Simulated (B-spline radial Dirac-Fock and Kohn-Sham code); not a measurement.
## X-ray scattering factor of Cf²⁰⁺

System: Cf²⁰⁺ in the configuration [Xe] 4f14 5d10.

Model: relativistic Hartree-Fock (Dirac-Fock) wave functions, averaged over the configuration. Program: a radial B-spline solver. f₀ is the Fourier transform of the spherical electron density, S the Waller-Hartree incoherent function, and s = sin θ/λ.

| s (Å⁻¹) | f₀ | S |
| --- | --- | --- |
| 0 | 78.000 | 0.000 |
| 0.05 | 77.755 | 0.201 |
| 0.1 | 77.029 | 0.790 |
| 0.15 | 75.848 | 1.722 |
| 0.2 | 74.256 | 2.933 |
| 0.25 | 72.308 | 4.349 |
| 0.3 | 70.068 | 5.897 |
| 0.35 | 67.606 | 7.513 |
| 0.4 | 64.993 | 9.150 |
| 0.45 | 62.296 | 10.778 |
| 0.5 | 59.577 | 12.381 |
| 0.6 | 54.280 | 15.499 |
| 0.7 | 49.409 | 18.518 |
| 0.8 | 45.115 | 21.448 |
| 0.9 | 41.415 | 24.264 |
| 1 | 38.244 | 26.920 |
| 1.1 | 35.498 | 29.379 |
| 1.2 | 33.074 | 31.623 |
| 1.4 | 28.874 | 35.508 |
| 1.6 | 25.270 | 38.778 |
| 1.8 | 22.184 | 41.658 |
| 2 | 19.637 | 44.290 |
| 2.5 | 15.446 | 50.110 |
| 3 | 13.187 | 54.942 |
| 3.5 | 11.515 | 58.726 |
| 4 | 9.936 | 61.589 |
| 5 | 7.265 | 65.578 |
| 6 | 5.673 | 68.320 |

f₀ starts at the number of electrons, 78, and has fallen to half at s ≈ 0.98 Å⁻¹. The sum of ⟨r²⟩ over the electrons is 13.35 bohr².

Values without a named source are computed, but for edge energies of neutral atoms, which are taken from tables.
